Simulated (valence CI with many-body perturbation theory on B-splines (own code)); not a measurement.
Questions on Rn¹³⁺

Computed by valence CI with perturbative core correlation (CI+MBPT): five valence electrons over a frozen Dirac-Fock core [Xe] 4f14, a basis of 7 s, 7 p, 8 d, 6 f, 4 g, 1 h functions for each j, with the one-electron correlation potential Σ1, the two-electron term Σ2, the three-electron term Σ3, Breit, model QED; selected CI, second order for the rest, scaled by the run's own slope (own B-spline code, finite nucleus).

No measured levels were compared; by estimate terms of the open shell hold to 2 to 4 % of their energy, and close levels can change places. Among the levels kept, up to 440 cm⁻¹ of a level comes from second order outside the variational space, and about a tenth of that is noise between levels of different J, which matters for small intervals. Only levels of the ground parity were solved; by the run's estimate the other parity begins above the list, which can be wrong where configurations are misplaced.

Levels are named by their leading jj configuration (3d3/2^4 stands for four electrons in 3d with j = 3/2), which in mixed levels can hold well under half, so a name can repeat and another be missing.

Rates and lifetimes use the calculated energies. Strong lines usually hold to 10 to 20 %, long lifetimes can be off by a factor of two.

(1) What is the ground level?

(2) What is the ionisation energy?

(3) How well does LS coupling describe the low levels?

## Answers

(1) (5d3/2^4 5d5/2) J=5/2, composition 33 % 5d5 6S + 30 % 5d5 4P + 14 % 5d5 2D, g = 1.549.

(2) 264.73 eV; NIST lists 264 ± 3 eV (theoretical).

(3) Among the lowest 20 levels the leading LS term, summed over configurations, holds 49 % on average. For single configurations the figures are 49 % in LS and 87 % in jj coupling. Terms mix most in the J = 5/2 level at 0.0 cm⁻¹, where the leading one holds 33 %.

The run behind this needed 4.1 min (wall time) on one thread of Arm Neoverse V1. The host was shared with other jobs.
